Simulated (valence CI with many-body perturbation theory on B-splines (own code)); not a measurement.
# Level structure of Pa84+

Computed by configuration interaction combined with many-body perturbation theory (CI+MBPT): five valence electrons over a frozen Dirac-Fock core [He], radial functions for each j: 11 s, 11 p, 10 d, 8 f, 5 g, 2 h, with the one-electron correlation potential Σ1 (screened to all orders), the two-electron term Σ2, the three-electron term Σ3, Breit, model QED; selected single and double excitations, second order for the rest, scaled by the run's own slope (own B-spline code, finite nucleus).

No measured spectrum was set against this ion. As an estimate, large intervals hold to a few tenths of a per cent, small ones and those within an open d or f shell to about a per cent. Among the levels kept, up to 7300 cm⁻¹ of a level comes from second order outside the variational space, and about a tenth of that is noise between levels of different J, which matters for small intervals.

Levels 46 to 90 of 212, with energies above the lowest level, (2s^2 2p1/2^2 2p3/2) J=3/2. "Leading %" is the weight of the configuration and term that name the level; weights of strongly mixed levels are sums over their largest components and can fall short, so below about 35 % the name and the second component can differ from the true leading terms, or belong to a minority configuration. In the jj column 3d3/2^4 stands for four electrons in 3d with j = 3/2. Lifetimes count E1, E2, E3, M1 and M2 decay at the calculated energies, and are blank where another channel may lead or the interval is too uncertain; long ones can be off by a factor of two.

| No. | Configuration | Term | J | E (eV) | Leading % | Leading jj | g | Lifetime |
| --- | --- | --- | --- | --- | --- | --- | --- | --- |
| 46 | 2s2 2p2 3d | 4D | 1/2 | 18382 | 78 | 2s^2 2p1/2 2p3/2 3d3/2 (100 %) | 0.273 | 1.32 fs |
| 47 | 2s2 2p2 3d | 2G | 7/2 | 18388 | 57 | 2s^2 2p1/2 2p3/2 3d3/2 (100 %) | 0.973 | 6.82 fs |
| 48 | 2s2 2p2 3d | 2D | 5/2 | 18406 | 38 | 2s^2 2p1/2 2p3/2 3d3/2 (100 %) | 1.097 | 209 as |
| 49 | 2s2 2p2 3d | 2D | 3/2 | 18412 | 48 | 2s^2 2p1/2 2p3/2 3d3/2 (100 %) | 1.079 | 206 as |
| 50 | 2s2 2p2 3d | 2P | 1/2 | 18426 | 40 | 2s^2 2p1/2 2p3/2 3d3/2 (100 %) | 1.509 | 197 as |
| 51 | 2s2 2p2 3d | 4D | 7/2 | 18622 | 45 | 2s^2 2p1/2 2p3/2 3d5/2 (94 %) | 1.291 | 23.5 fs |
| 52 | 2s2 2p2 3d | 2G | 9/2 | 18643 | 66 | 2s^2 2p1/2 2p3/2 3d5/2 (100 %) | 1.147 | 1.16 ps |
| 53 | 2s2 2p2 3d | 2P | 3/2 | 18646 | 43 | 2s^2 2p1/2 2p3/2 3d5/2 (97 %) | 1.313 | 397 as |
| 54 | 2s2 2p2 3d | 2F | 5/2 | 18649 | 44 | 2s^2 2p1/2 2p3/2 3d5/2 (100 %) | 1.107 | 316 as |
| 55 | 2s2 2p2 3d | 2D | 5/2 | 18665 | 52 | 2s^2 2p1/2 2p3/2 3d5/2 (95 %) | 1.261 | 202 as |
| 56 | 2s2 2p2 3d | 2F | 7/2 | 18673 | 51 | 2s^2 2p1/2 2p3/2 3d5/2 (73 %) | 1.184 | 240 as |
| 57 | 2s 2p3 3p | 4D | 7/2 | 18683 | 33 | 2s 2p1/2^2 2p3/2 3p3/2 (67 %) | 1.314 | 666 as |
| 58 | 2s2 2p2 3d | 2D | 3/2 | 18685 | 35 | 2s^2 2p1/2 2p3/2 3d5/2 (72 %) | 1.083 | 342 as |
| 59 | 2s2 2p2 3d | 2P | 1/2 | 18693 | 55 | 2s^2 2p1/2 2p3/2 3d5/2 (99 %) | 1.255 | 258 as |
| 60 | 2s 2p3 3p | 2P | 3/2 | 18696 | 18 | 2s 2p1/2^2 2p3/2 3p3/2 (69 %) | 1.314 | 628 as |
| 61 | 2s 2p3 3p | 4P | 5/2 | 18717 | 36 | 2s 2p1/2^2 2p3/2 3p3/2 (96 %) | 1.372 | 1.29 fs |
| 62 | 2s 2p3 3p | 2P | 1/2 | 18723 | 41 | 2s 2p1/2^2 2p3/2 3p3/2 (100 %) | 1.339 | 960 as |
| 63 | 2s 2p3 3p | 2D | 5/2 | 18806 | 34 | 2s 2p1/2^2 2p3/2 3p3/2 (99 %) | 1.247 | 1.63 fs |
| 64 | 2s 2p3 3d | 4D° | 5/2 | 18809 | 30 | 2s 2p1/2^2 2p3/2 3d3/2 (100 %) | 1.205 | 2.45 fs |
| 65 | 2s 2p3 3d | 4D° | 3/2 | 18817 | 30 | 2s 2p1/2^2 2p3/2 3d3/2 (100 %) | 1.298 | 1.21 fs |
| 66 | 2s 2p3 3d | 2F° | 7/2 | 18819 | 28 | 2s 2p1/2^2 2p3/2 3d3/2 (99 %) | 1.175 | 6.48 fs |
| 67 | 2s 2p3 3d | 4P° | 1/2 | 18825 | 47 | 2s 2p1/2^2 2p3/2 3d3/2 (100 %) | 2.119 | 2.57 fs |
| 68 | 2s 2p3 3p | 2P | 3/2 | 18831 | 39 | 2s 2p1/2^2 2p3/2 3p3/2 (99 %) | 1.215 | 1.87 fs |
| 69 | 2s 2p3 3p | 4P | 1/2 | 18836 | 36 | 2s 2p1/2^2 2p3/2 3p3/2 (98 %) | 1.715 | 5.31 fs |
| 70 | 2s 2p3 3d | 2D° | 3/2 | 18929 | 40 | 2s 2p1/2^2 2p3/2 3d3/2 (99 %) | 0.887 | 1.61 fs |
| 71 | 2s 2p3 3d | 2F° | 5/2 | 18932 | 38 | 2s 2p1/2^2 2p3/2 3d3/2 (100 %) | 0.910 | 3.11 fs |
| 72 | 2s 2p3 3d | 4D° | 1/2 | 18945 | 44 | 2s 2p1/2^2 2p3/2 3d3/2 (99 %) | 0.597 | 1.24 fs |
| 73 | 2s2 2p2 4s | 4P | 1/2 | 19032 | 45 | 2s^2 2p1/2^2 4s (99 %) | 1.985 | 2.37 fs |
| 74 | 2s 2p3 3d | 4F° | 9/2 | 19059 | 52 | 2s 2p1/2^2 2p3/2 3d5/2 (100 %) | 1.301 | 1.25 ps |
| 75 | 2s 2p3 3d | 4D° | 5/2 | 19091 | 29 | 2s 2p1/2^2 2p3/2 3d5/2 (100 %) | 1.301 | 324 as |
| 76 | 2s2 2p2 4p | 2P° | 1/2 | 19091 | 47 | 2s^2 2p1/2^2 4p1/2 (99 %) | 0.647 | 3.70 fs |
| 77 | 2s 2p3 3d | 4D° | 7/2 | 19096 | 41 | 2s 2p1/2^2 2p3/2 3d5/2 (99 %) | 1.275 | 211 as |
| 78 | 2s 2p3 3d | 2D° | 3/2 | 19109 | 32 | 2s 2p1/2^2 2p3/2 3d5/2 (99 %) | 1.169 | 324 as |
| 79 | 2s 2p3 3d | 2P° | 1/2 | 19133 | 51 | 2s 2p1/2^2 2p3/2 3d5/2 (99 %) | 0.784 | 267 as |
| 80 | 2s 2p3 3d | 2F° | 7/2 | 19193 | 36 | 2s 2p1/2^2 2p3/2 3d5/2 (100 %) | 1.161 | 911 as |
| 81 | 2s 2p3 3d | 2D° | 5/2 | 19213 | 41 | 2s 2p1/2^2 2p3/2 3d5/2 (100 %) | 1.136 | 196 as |
| 82 | 2s 2p3 3d | 2P° | 3/2 | 19217 | 34 | 2s 2p1/2^2 2p3/2 3d5/2 (100 %) | 1.251 | 286 as |
| 83 | 2s2 2p2 4p | 2P° | 3/2 | 19553 | 36 | 2s^2 2p1/2^2 4p3/2 (100 %) | 1.321 | 7.84 fs |
| 84 | 2s2 2p2 4d | 2D | 3/2 | 19598 | 44 | 2s^2 2p1/2^2 4d3/2 (100 %) | 0.786 | 1.93 fs |
| 85 | 2s2 2p2 4d | 2D | 5/2 | 19714 | 38 | 2s^2 2p1/2^2 4d5/2 (100 %) | 1.188 | 634 as |
| 86 | 2s2 2p2 4f | 2F° | 5/2 | 19736 | 42 | 2s^2 2p1/2^2 4f5/2 (100 %) | 0.844 | 1.26 fs |
| 87 | 2s2 2p2 4f | 2F° | 7/2 | 19787 | 38 | 2s^2 2p1/2^2 4f7/2 (100 %) | 1.131 | 1.30 fs |
| 88 | 2s2 2p2 3s | 4P | 5/2 | 20818 | 65 | 2s^2 2p3/2^2 3s (99 %) | 1.413 | 3.62 fs |
| 89 | 2s2 2p2 3s | 2P | 3/2 | 20833 | 55 | 2s^2 2p3/2^2 3s (99 %) | 1.136 | 1.16 fs |
| 90 | 2s2 2p2 3s | 2S | 1/2 | 20910 | 67 | 2s^2 2p3/2^2 3s (99 %) | 1.968 | 1.95 fs |

Cost: the run behind this took 2.3 min (wall time) on one thread of Arm Neoverse V1. The host was shared with other jobs, which can slow a run.
